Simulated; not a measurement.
Relaxation of CH$_{8}$N$_{2}$O$_{2}$SSi (15 atoms, charge 0, multiplicity 1), to a largest force component of 0.015 eV/Å in at most 40 steps.

Computed with RKS PBE0/STO-3G.

```xyz
15
Properties=species:S:1:pos:R:3
N -2.024 0.454 0.221
Si -0.469 0.822 0.695
O -0.509 0.278 2.251
C 0.903 -0.170 -0.439
N 0.285 -1.492 -0.788
O 2.078 -0.411 0.173
S 1.062 0.771 -1.957
H -2.288 1.188 -0.518
H -2.661 0.730 1.050
H -0.287 2.292 0.714
H -0.945 0.909 2.901
H 0.070 -1.949 0.122
H -0.679 -1.293 -1.220
H 2.387 -1.170 -0.322
H 1.714 -0.201 -2.604
```

Task: Where does it end, and by what steps?

Result: The calculation hadn't finished when its time ran out. Limits of this set-up: minimal basis. After 32 steps the energy has fallen by 1.716 eV; H11 moved furthest, 1.96 Å.

```tsv
step	energy less start (eV)	largest force component (eV/Å)	accepted
0	0.0000	5.576	yes
2	-1.2536	0.429	yes
4	-1.2894	0.174	yes
6	-1.3094	0.312	yes
8	-1.3305	0.147	yes
10	-1.3460	0.262	yes
12	-1.3644	0.154	yes
14	-1.3793	0.165	yes
16	-1.4029	0.263	yes
18	-1.4133	0.171	yes
20	-1.4261	0.744	yes
22	-1.4424	0.286	yes
24	-1.4897	1.287	yes
26	-1.5745	0.517	yes
28	-1.5985	0.379	yes
30	-1.6231	1.286	yes
32	-1.7163	0.407	yes
```

```xyz
15
Properties=species:S:1:pos:R:3
N -2.114 0.257 0.189
Si -0.592 1.116 0.528
O -0.053 0.985 2.119
C 0.643 -0.054 -0.366
N -0.149 -1.000 -1.233
O 1.210 -0.764 0.819
S 2.004 0.725 -1.313
H -2.894 0.889 -0.095
H -2.472 -0.261 1.020
H -0.718 2.463 0.014
H 0.615 0.203 1.943
H 0.093 -1.955 -0.841
H -1.155 -0.831 -0.878
H 2.218 -0.769 0.633
H 2.001 -0.244 -2.261
```

The run took 7.9 min on 1 CPU thread of a shared host.
